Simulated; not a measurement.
Reactions of C2H6InN, SMILES `C[C](=N)[InH2]`.

Gas-phase electronic energies from the program, PBE0-D4/def2-TZVP geometries. CCSD(T)/CBS is the MP2 limit (def2-TZVPP, def2-QZVPP) plus CCSD(T) − MP2 in def2-TZVPP, frozen cores. This one scheme is used for every species, atoms too. For atomizations the MP2-based limit and the directly extrapolated one differ by several kJ/mol either way, and by 10 to 25 for some Ge, Se and Sn compounds, so smaller differences from it don't rank the levels. DFT in def2-TZVPP. Open shells (•) are unrestricted, without spin–orbit coupling. Spin–orbit coupling would lower the free atoms: a little for C; strongly for In. Elements past krypton have def2 core potentials. For Ge, In, Se outer-core shells are correlated without core-valence functions, so the limit isn't a true one: a few kJ/mol of doubt a bond, and 10 to 20 or more in all where bonds break to atoms. Scalar relativity is left out up to krypton. Each species was taken in one conformer, which may not be the lowest. Close contacts that the SMILES don't draw, and that count in the energies: In···N 2.55 Å in `C[C](=N)[InH2]`.

```csv
reaction,B2PLYP (eV),B97M-V (eV),r2SCAN-D4 (eV),CCSD(T)/CBS(def2) (eV)
`C[C](=N)[InH2]` + `N=C=O` → `O=C=[N][InH2]` + `CC=N`,-1.09,-1.04,-1.00,-1.06
`C[C](=N)[InH2]` + `C[S][AlH][OH]` → `C[S][AlH][O][InH2]` + `CC=N`,-0.84,-0.83,-0.78,-0.81
`C[C](=N)[InH2]` + H₂Se → `[SeH][InH2]` + `CC=N`,-1.52,-1.46,-1.50,-1.48
`C[C](=N)[InH2]` + NH₃ → `CC(=N)N` + `[InH3]`,-0.17,-0.29,-0.23,-0.03
`C[C](=N)[InH2]` + `C#N` → `CC(=N)C#N` + `[InH3]`,-0.09,-0.24,-0.13,0.03
`C[C](=N)[InH2]` + H₂Se → `N=[C]([SeH])[InH2]` + CH₄,-0.18,-0.15,-0.19,-0.13
`C[C](=N)[InH2]` → 2 C• + 6 H• + In• + N•,34.09,34.73,34.52,34.55
`C[C](=N)[InH2]` + `CN[SiH3]` → `C[N]([SiH3])[InH2]` + `CC=N`,-0.56,-0.55,-0.53,-0.61
`C[C](=N)[InH2]` + `C[NH][GeH3]` → `C[N]([GeH3])[InH2]` + `CC=N`,-0.56,-0.53,-0.51,-0.60
`C[C](=N)[InH2]` + NH₃ → `N=[C](N)[InH2]` + CH₄,-0.33,-0.30,-0.37,-0.22
```

Largest T1 diagnostic: 0.018, for `N=C=O`.

Wall times of runs on species here (3 to 12 atoms): PBE0-D4/def2-TZVPP single point (20 runs), 0.25 to 5.5 s each on 2 to 4 threads, plus one NVIDIA H100 GPU for one of the runs; PBE0-D4/def2-TZVP vibrational analysis (20 runs), 1.7 s to 4 min each on 2 to 4 threads, plus one NVIDIA H100 GPU for one of the runs. They ran on various AMD EPYC, Arm Neoverse and Intel Xeon processors (where recorded). Some hosts and some GPUs were shared, so the times are rough. The program was a development build.
